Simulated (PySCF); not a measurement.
**Radial density of Sg⁹⁷⁺ (seaborgium, charge +97)**

TPSS, [He] 2s2 2p5, 2P determinant. Computed with PySCF 2.14 in an uncontracted even-tempered set (17 s from 95 bohr⁻², ratio 2.2; 10 p from 120 bohr⁻², ratio 2.2; 5 d from 470 bohr⁻², ratio 2.4; 5 f from 700 bohr⁻², ratio 2.4; 4 g from 1100 bohr⁻², ratio 2.4), with no relativity, point nucleus.

| r (bohr) | 4πr²ρ (e/bohr) | 4πr²(ρα − ρβ) |
| --- | --- | --- |
| 0.000240 | 0.5759 | 0.0000 |
| 0.000403 | 1.574 | 0.0001 |
| 0.000678 | 4.201 | 0.0002 |
| 0.00114 | 10.78 | 0.0010 |
| 0.00192 | 25.85 | 0.0059 |
| 0.00323 | 55.45 | 0.0390 |
| 0.00543 | 98.68 | 0.2430 |
| 0.00913 | 130.0 | 1.3160 |
| 0.0154 | 116.0 | 5.4958 |
| 0.0258 | 107.2 | 14.8543 |
| 0.0434 | 134.9 | 19.4188 |
| 0.0730 | 61.63 | 7.5417 |
| 0.123 | 3.498 | 0.3843 |
| 0.207 | 0.007652 | 0.0007 |

A non-relativistic calculation at this Z misses sizeable relativistic shifts. Spin-orbit coupling, absent here, splits the open shell strongly.
